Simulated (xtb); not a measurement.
C4H14OSi2, charge +2, triplet, at the geometry of the source list (a state made from the parent by changing its charge; the spin is typed, not shown lowest); GFN0-xTB (xtb).

Input for xtb:
```
$ xtb mol.xyz --gfn 0 --chrg 2 --uhf 2 --json

# file mol.xyz
21

C      2.13880000     1.46220000     0.17930000
Si     1.57910000    -0.27440000     0.70930000
C      2.23490000    -1.57560000    -0.50940000
O     -0.04460000    -0.33670000     0.74100000
Si    -1.64560000    -0.09750000     0.59540000
C     -1.97350000     1.68780000     0.03410000
C     -2.35230000    -1.32390000    -0.67140000
H      1.82950000     1.68750000    -0.83960000
H      1.71240000     2.22530000     0.82620000
H      3.22120000     1.56050000     0.22250000
H      1.97970000    -0.57490000     2.08930000
H      1.83420000    -2.56060000    -0.29000000
H      3.31610000    -1.64040000    -0.45110000
H      1.97630000    -1.33760000    -1.53730000
H     -2.17270000    -0.34700000     1.94270000
H     -1.57060000     1.87410000    -0.95960000
H     -3.03900000     1.90400000     0.00150000
H     -1.51280000     2.40230000     0.71230000
H     -2.07800000    -2.34590000    -0.42810000
H     -1.99760000    -1.11950000    -1.67760000
H     -3.43550000    -1.26990000    -0.68950000
```

Output, abridged:

```
   ID    Z sym.   atoms
    1    6 C      1, 3, 6, 7
    2   14 Si     2, 5
    3    8 O      4
    4    1 H      8-21

           -------------------------------------------------
          |                Calculation Setup                |
           -------------------------------------------------

           -------------------------------------------------
          |                 G F N 0 - x T B                 |
           -------------------------------------------------

          ...................................................
          :                      SETUP                      :
          :.................................................:
          :  # basis functions                  68          :
          :  # atomic orbitals                  66          :
          :  # shells                           44          :
          :  # electrons                        42          :
          :  electronic temp.          300.0000000     K    :
          :  accuracy                    1.0000000          :
          :  -> integral cutoff          0.2500000E+02      :
          :  -> integral neglect         0.1000000E-07      :
          ...................................................

         :::::::::::::::::::::::::::::::::::::::::::::::::::::
         ::                     SUMMARY                     ::
         :::::::::::::::::::::::::::::::::::::::::::::::::::::
         :: total energy             -19.502205838596 Eh    ::
         :: gradient norm              0.035090496097 Eh/a0 ::
         :: HOMO-LUMO gap              5.476173227578 eV    ::
         ::.................................................::
         :: H0 energy                -22.475434627058 Eh    ::
         :: repulsion energy           0.332780390548 Eh    ::
         :: electrostat energy         2.646130033716 Eh    ::
         :: -> Gsolv                   0.000000000000 Eh    ::
         ::    -> Gsasa                0.000000000000 Eh    ::
         ::    -> Gshift               0.000000000000 Eh    ::
         :: dispersion energy         -0.005681635802 Eh    ::
         :: short-range corr.         -0.000000000000 Eh    ::
         :: add. restraining           0.000000000000 Eh    ::
         :: total charge               2.000000000000 e     ::
         :::::::::::::::::::::::::::::::::::::::::::::::::::::

           -------------------------------------------------
          |                Property Printout                |
[...]
 Mol. α(0) /au        :        108.208661

Wiberg/Mayer (AO) data.
largest (>0.10) Wiberg bond orders for each atom

 ---------------------------------------------------------------------------
     #   Z sym  total        # sym  WBO       # sym  WBO       # sym  WBO
 ---------------------------------------------------------------------------
     1   6 C    3.908 --     9 H    0.957     8 H    0.956    10 H    0.955
                             2 Si   0.825     4 O    0.109
     2  14 Si   3.902 --     4 O    1.100    11 H    0.844     3 C    0.834
                             1 C    0.825
     3   6 C    3.909 --    12 H    0.957    14 H    0.957    13 H    0.954
                             2 Si   0.834     4 O    0.108
     4   8 O    2.774 --     2 Si   1.100     5 Si   1.100     1 C    0.109
                             6 C    0.109     3 C    0.108     7 C    0.108
     5  14 Si   3.902 --     4 O    1.100    15 H    0.844     7 C    0.834
                             6 C    0.825
     6   6 C    3.908 --    18 H    0.957    16 H    0.956    17 H    0.955
                             5 Si   0.825     4 O    0.109
     7   6 C    3.909 --    19 H    0.957    20 H    0.957    21 H    0.954
                             5 Si   0.834     4 O    0.108
     8   1 H    0.985 --     1 C    0.956
     9   1 H    0.984 --     1 C    0.957
    10   1 H    0.984 --     1 C    0.955
    11   1 H    0.945 --     2 Si   0.844
    12   1 H    0.985 --     3 C    0.957
    13   1 H    0.982 --     3 C    0.954
    14   1 H    0.984 --     3 C    0.957
    15   1 H    0.945 --     5 Si   0.844
    16   1 H    0.985 --     6 C    0.956
    17   1 H    0.984 --     6 C    0.955
    18   1 H    0.984 --     6 C    0.957
    19   1 H    0.985 --     7 C    0.957
    20   1 H    0.984 --     7 C    0.957
    21   1 H    0.982 --     7 C    0.954
 ---------------------------------------------------------------------------

Topologies differ in total number of bonds
Writing topology from bond orders to xtbtopo.mol

 dipole moment from electron density (au)
     X       Y       Z
  -0.0686  -0.4709   1.2360  total (Debye):    3.366

           -------------------------------------------------
          | TOTAL ENERGY              -19.502205838596 Eh   |
          | GRADIENT NORM               0.035090496097 Eh/α |
          | HOMO-LUMO GAP               5.476173227578 eV   |
           -------------------------------------------------

normal termination of xtb
```
